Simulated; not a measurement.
Species: Te. Configuration: [Kr] 4d10 5s2 5p4. All-electron calculation, scalar-relativistic Kohn-Sham, revPBE, spin-polarised, spherical densities, finite nucleus; open shells are filled with parallel spins first (spin-orbit coupling, left out, can overturn this in heavy ions); Fermi nuclear charge, rms radius 4.7423 fm. Program: a radial shooting solver on a logarithmic mesh with Libxc functionals.

Normalised radial functions P(r) = r R(r), r in bohr:

| r | 4p down | 5p down |
|---|---|---|
| 0.004135 | 0.0140 | 0.0040 |
| 0.005515 | 0.0231 | 0.0065 |
| 0.007356 | 0.0378 | 0.0107 |
| 0.00989 | 0.0618 | 0.0175 |
| 0.01319 | 0.0980 | 0.0277 |
| 0.01759 | 0.1511 | 0.0428 |
| 0.02365 | 0.2265 | 0.0641 |
| 0.03155 | 0.3173 | 0.0897 |
| 0.04242 | 0.4125 | 0.1165 |
| 0.05657 | 0.4695 | 0.1323 |
| 0.07546 | 0.4319 | 0.1211 |
| 0.1014 | 0.2301 | 0.0630 |
| 0.1353 | -0.1315 | -0.0400 |
| 0.1805 | -0.5321 | -0.1521 |
| 0.2426 | -0.7085 | -0.1953 |
| 0.3236 | -0.4023 | -0.0960 |
| 0.4316 | 0.3249 | 0.1179 |
| 0.5803 | 1.0563 | 0.2954 |
| 0.774 | 1.2677 | 0.2465 |
| 1.032 | 0.9435 | -0.0421 |
| 1.388 | 0.4503 | -0.4113 |
| 1.851 | 0.1404 | -0.6401 |
| 2.469 | 0.0262 | -0.6533 |
| 3.319 | 0.0024 | -0.4909 |
| 4.427 | 0.0001 | -0.2851 |
| 5.905 | 0.0000 | -0.1276 |
| 7.939 | 0.0000 | -0.0393 |

4p down: eigenvalue -114.25 eV, 2 radial nodes at r = 0.123, 0.384 bohr, <r> = 0.821 bohr, 90 % of the charge inside 1.20 bohr. 5p down: eigenvalue -5.116 eV, 3 radial nodes at r = 0.122, 0.372, 0.998 bohr, <r> = 2.71 bohr, 90 % of the charge inside 4.15 bohr.

Time and hardware: the calculation behind this took 0.24 s of wall time on one thread of Arm Neoverse V2. The host was shared, so the time is rough.
